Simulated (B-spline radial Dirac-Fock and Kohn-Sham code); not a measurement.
X-ray scattering factor of Ac⁸⁰⁺

System: actinium as Ac⁸⁰⁺, 1s2 2s2 2p5.

The computed values come from a radial B-spline solver: relativistic Hartree-Fock (Dirac-Fock) wave functions, averaged over the configuration. f₀ is the Fourier transform of the spherical electron density, S the Waller-Hartree incoherent function, and s = sin θ/λ.

```
s (Å⁻¹)     f₀      S
      0  9.000  0.000
   0.05  9.000  0.001
    0.1  8.998  0.002
   0.15  8.996  0.005
    0.2  8.992  0.010
   0.25  8.988  0.015
    0.3  8.982  0.021
   0.35  8.976  0.029
    0.4  8.969  0.038
   0.45  8.961  0.048
    0.5  8.951  0.060
    0.6  8.930  0.085
    0.7  8.905  0.116
    0.8  8.877  0.151
    0.9  8.844  0.191
      1  8.808  0.234
    1.1  8.769  0.282
    1.2  8.726  0.334
    1.4  8.629  0.450
    1.6  8.520  0.581
    1.8  8.399  0.725
      2  8.267  0.882
    2.5  7.891  1.318
      3  7.466  1.802
    3.5  7.005  2.312
      4  6.525  2.829
      5  5.559  3.823
      6  4.657  4.699
```

f₀ starts at the number of electrons, 9. The sum of ⟨r²⟩ over the electrons is 0.02643 bohr².
